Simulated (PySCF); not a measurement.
IPb, doublet, geometry from GFN2-xTB (such geometries of metal compounds can be far from the true shape) (the spin is typed, not shown lowest) (core potentials on I, Pb); PySCF with TPSS/def2-SV(P).

This input is right and runs as meant.

PySCF was given this input:
```python
from pyscf import gto, scf, dft

mol = gto.M(
    atom='''
Pb   -0.000000   -0.000000   -1.094024
I     0.000000    0.000000    1.692641
''',
    basis='def2-sv(p)',
    ecp={'I': 'def2-sv(p)', 'Pb': 'def2-sv(p)'},
    charge=0,
    spin=1,
    verbose=5,
)

mf = dft.UKS(mol)
mf.xc = 'tpss'
mf.kernel()
```

It converges to -490.44375 Eh.

Edit:
```diff
     spin=1,
+    max_memory=4,
 )
```

Question: Predict the outcome of the edited job.

Answer: max_memory was typed in GB, but PySCF reads MB. The program accepts it and gives the same energy as the correct input, -490.44375 Eh, so here the slip does no harm.

Edit:
```diff
     charge=0,
-    spin=1,
+    spin=2,
 )
```

Question: Predict the outcome of the edited job.

Answer: spin was given the multiplicity 2S+1, but PySCF reads 2S. The program stops before any SCF cycle: `RuntimeError: Electron number 47 and spin 2 are not consistent`.

Edit:
```diff
 mf.xc = 'tpss'
+mf.max_cycle = 2
 mf.kernel()
```

Question: Predict the outcome of the edited job.

Answer: max_cycle is too small for the SCF. The run doesn't converge: `SCF not converged.`.

Edit:
```diff
     atom='''
-Pb   -0.000000   -0.000000   -1.094024
-I     0.000000    0.000000    1.692641
+Pbx   -0.00000000   -0.00000000   -1.09402383
+I     0.00000000    0.00000000    1.69264065
 ''',
```

Question: What does the program do after this edit?

Answer: The element symbol of atom 1 was typed as Pbx. The program stops before any SCF cycle: `RuntimeError: Unsupported atom symbol PBX`.
